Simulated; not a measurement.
BH7SSi2, SMILES `[SiH3]BS[SiH3]`. Total charge 0; spin multiplicity 1.

Z-matrix (Å, degrees):
```
Si
B 1 2.010
H 1 1.491 2 109.7
H 1 1.491 2 109.6 3 117.7
H 1 1.488 2 112.9 3 -121.1
S 2 1.774 1 119.7 3 121.5
H 2 1.198 1 120.9 3 -58.5
Si 6 2.159 2 99.8 1 -180.0
H 8 1.484 6 107.4 2 179.9
H 8 1.482 6 109.5 2 60.4
H 8 1.482 6 109.5 2 -60.5
```

(1) List the harmonic frequencies (cm⁻¹, unscaled) at PBE0-D4/def2-TZVP. (Best estimate.)

(2) Is this a minimum?

(3) Give the ideal-gas thermochemistry at 298.15 K and 1 bar (rigid rotor, harmonic oscillator; point group Cs, symmetry number 1).

(4) And at 400, 500, 600, 800 and 1000 K?

## Answers

(1) Computed: 77, 90, 102, 103, 188, 477, 486, 508, 616, 618, 694, 749, 850, 883, 920, 933, 940, 941, 942, 1044, 2202, 2205, 2221, 2235, 2249, 2253, 2601.

(2) Yes, all 27 modes are real.

(3) Zero-point energy 168.2 kJ/mol; H(298) − E = 191.7 kJ/mol; entropy 370.2 J/(mol·K), of which translation 167.0, rotation 114.6, vibration 88.6; G(298) − E = 81.4 kJ/mol. Modes under 100 cm⁻¹ are hindered rotations or soft bends, so the harmonic entropy is rough.

(4) 
```json
{"T (K)": "400", "H − E (kJ/mol)": "205.2", "S (J/mol/K)": "409.0", "G − E (kJ/mol)": "41.6"}
{"T (K)": "500", "H − E (kJ/mol)": "220.5", "S (J/mol/K)": "443.1", "G − E (kJ/mol)": "-1.0"}
{"T (K)": "600", "H − E (kJ/mol)": "237.4", "S (J/mol/K)": "473.8", "G − E (kJ/mol)": "-46.9"}
{"T (K)": "800", "H − E (kJ/mol)": "274.9", "S (J/mol/K)": "527.5", "G − E (kJ/mol)": "-147.1"}
{"T (K)": "1000", "H − E (kJ/mol)": "315.9", "S (J/mol/K)": "573.3", "G − E (kJ/mol)": "-257.3"}
```

Wall-clock times of runs on this molecule (11 atoms): PBE0-D4/def2-TZVP relaxation, 29 s; PBE0-D4/def2-TZVP vibrational analysis, 2 min. They ran on 4 threads of Arm Neoverse V2 (where recorded). Some hosts were shared, and the program was a development build.
